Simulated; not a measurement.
Question: The mean radii <r> (bohr) of the occupied orbitals of an atom or ion are listed with their occupations. Method: scalar-relativistic Kohn-Sham, OLYP, spin-polarised, spherical densities, finite nucleus; Fermi nuclear charge, rms radius of each element as measured or else 0.836 A^(1/3) + 0.57 fm; computed with a radial shooting solver on a logarithmic mesh with Libxc functionals.

orbital  occ.       <r>
1s          2  0.008803
2s          2   0.03707
2p          6   0.03876
3s          2   0.09760
3p          6    0.1092
3d         10    0.1015
4s          2    0.2081
4p          6    0.2385
4d         10    0.2468
4f         14    0.2328
5s          2    0.4066
5p          6    0.4778
5d         10    0.5348
6s          2    0.8017
5f         14    0.6102
6p          6    0.9986
6d         10     1.296
7s          2     1.786
7p          6     2.684

Name the element and its charge. Open shells, if any, are filled with parallel spins first.

Answer: Z = 118, oganesson, charge 0: Og in [Rn] 5f14 6d10 7s2 7p6. The 1s radius gives Z: for a bare nucleus <r> = (2 gamma + 1)/(2Z) with gamma = sqrt(1 - (Z/c)^2), 0.008546 bohr for Z = 118, and screening makes it slightly larger (0.008803 here). The occupations add up to 118, and the charge is Z minus that.

Time and hardware: the run behind this took 0.4 s on one thread (processor not recorded).
